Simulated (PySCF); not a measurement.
Computed IR spectrum (relative IR intensity) of a molecule C₃H₅GeNO. The structure is a stationary point at PBE0-D3(BJ)/def2-SVP. The values are those of a single conformer. Method: PBE0-D3(BJ)/def2-SVP in PySCF. Frequencies are harmonic and unscaled.

ν (cm⁻¹): 431 (m), 479 (m), 521 (m), 541 (m), 602 (m), 634 (w), 743 (vs), 923 (w), 999 (vw), 1008 (w), 1012 (w), 1031 (m), 1174 (vs), 1301 (w), 1410 (w), 1636 (vs), 1678 (w), 2175 (vs), 3140 (m), 3147 (vw) (against the strongest line: vs over 80 %, s over 45 %, m over 15 %, w over 4 %, vw less)

Task: Which molecule gave these data?
A. C=[CH][Ge@@H]1[N]=C[O]1
B. C=[CH][GeH2][N]=C=O
C. [GeH3][c]1ncco1
D. N#C/C=[CH]\[GeH2][OH]

Result: A, C=[CH][Ge@@H]1[N]=C[O]1
